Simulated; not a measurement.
The numbers below are computed, except where a source is named.
Charge is removed step by step from the 4f7/2 level of the berkelium ion Bk36+, starting from [Kr] 4d10 4f(5/2: 6, 7/2: 8) 5s1. Code: a radial shooting solver on a logarithmic mesh with Libxc functionals. Model: Dirac Kohn-Sham, PBE, spin-unpolarised, spherical densities, finite nucleus; Fermi nuclear charge, rms radius 5.82 fm (estimated from 0.836 A^(1/3) + 0.57 fm).

\begin{tabular}{lrrr}
removed (e) & E - E(0) (eV) & eigenvalue (eV) & E minus straight line (eV) \\ \hline
0 & 0.000 & -1578.6 & 0.000 \\
0.25 & 396.82 & -1595.9 & -6.520 \\
0.5 & 797.98 & -1613.3 & -8.704 \\
0.75 & 1203.5 & -1630.8 & -6.536 \\
1 & 1613.4 & -1648.3 & 0.000 \\
\end{tabular}

Removing the whole electron costs 1613.4 eV by Delta-SCF, against 1578.6 eV from minus the eigenvalue at the starting occupation. Slater's transition state (half an electron removed) gives 1613.3 eV. Integrating minus the eigenvalue over the occupation (Janak's theorem) gives 1613.4 eV. The mean slope of the eigenvalue, de/dn, is 69.6 eV per electron.

Run times: 5 timed runs behind this took 0.13 s of wall time each, on one thread (processor not recorded).
